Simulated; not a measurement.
The numbers below are computed, except where a source is named.
All-electron atom: Mc in [Rn] 5f14 6d10 7s2 7p3 (a chosen configuration; the ground configuration is not known).

Level of theory: scalar-relativistic Kohn-Sham, exchange-only LDA, spin-polarised, spherical densities, finite nucleus; open shells are filled with parallel spins first (spin-orbit coupling, left out, can overturn this in heavy ions); Fermi nuclear charge, rms radius 6.1 fm (estimated from 0.836 A^(1/3) + 0.57 fm) (a radial shooting solver on a logarithmic mesh with Libxc functionals).

Energy parts (hartree):
part                    energy
total              -50389.9326
kinetic             68358.0939
electron-nucleus  -135812.5151
Hartree             17746.7625
exchange             -682.2740

Orbitals (lengths in bohr, moments of r in powers of bohr; <r^-3> diverges for s and p1/2; r(max) is where P^2 peaks; r(90%) holds 90 % of the orbital's charge):
orbital  occ.  eigenvalue (hartree)  r(90%)  <r^-3>    r(max)
1s up       1             -7596.059  0.0179       -  0.004883
1s down     1             -7596.058  0.0179       -  0.004883
2s up       1             -1567.724  0.0622       -   0.03249
2s down     1             -1567.724  0.0622       -   0.03249
2p up       3             -1154.326  0.0662  132300   0.03071
2p down     3             -1154.326  0.0662  132300   0.03071
3s up       1             -423.0825   0.152       -   0.09465
3s down     1             -423.0821   0.152       -   0.09465
3p up       3             -313.2497   0.170   35230    0.1042
3p down     3             -313.2493   0.170   35230    0.1042
3d up       5             -250.2472   0.162    2963   0.08664
3d down     5             -250.2469   0.162    2963   0.08664
4s up       1             -122.5994   0.313       -    0.2101
4s down     1             -122.5989   0.313       -    0.2101
4p up       3             -87.10707   0.357   10350    0.2378
4p down     3             -87.10655   0.357   10350    0.2378
4d up       5             -63.18614   0.377   823.6    0.2408
4d down     5             -63.18562   0.377   823.6    0.2408
4f up       7             -41.47131   0.368   193.4    0.2022
4f down     7             -41.47081   0.368   193.4    0.2022
5s up       1             -32.79277   0.603       -    0.4169
5s down     1             -32.79191   0.603       -    0.4169
5p up       3             -20.85685   0.707    3034    0.4818
5p down     3             -20.85593   0.707    3034    0.4818
5d up       5             -12.04445   0.808   215.1    0.5291
5d down     5             -12.04325   0.808   215.1    0.5291
6s up       1              -6.44117    1.21       -    0.8167
6s down     1              -6.43892    1.21       -    0.8167
5f up       7              -4.05302   0.981   38.21    0.5772
5f down     7              -4.05147   0.981   38.22    0.5772
6p up       3              -3.10845    1.53   654.2    0.9937
6p down     3              -3.10569    1.53   655.0    0.9937
6d up       5              -0.75732    2.20   29.45     1.255
6d down     5              -0.74166    2.15   30.22     1.252
7s up       1              -0.65918    3.01       -     1.820
7s down     1              -0.61042    2.92       -     1.796
7p up       3              -0.15668    4.98   49.68     2.694
7p down     0              -0.06689    5.17   54.35     2.592

The highest occupied level is 7p up at -4.264 eV. The electron density at the nucleus is 5.357e+07 e/bohr^3 (large components only). The spin density at the nucleus is -235.7 e/bohr^3 (1s -4.2, 2s 1.8, 3s 0.7, 4s -0.2, 5s 0.2, 6s 1.4, 7s -235.3). Summed over all electrons, <r^2> = 96.68 bohr^2, which gives a Langevin (diamagnetic) susceptibility term of -76.6 x 10^-6 cm^3/mol.

Cost: the calculation behind this took 3 s of wall time on one thread (processor not recorded).
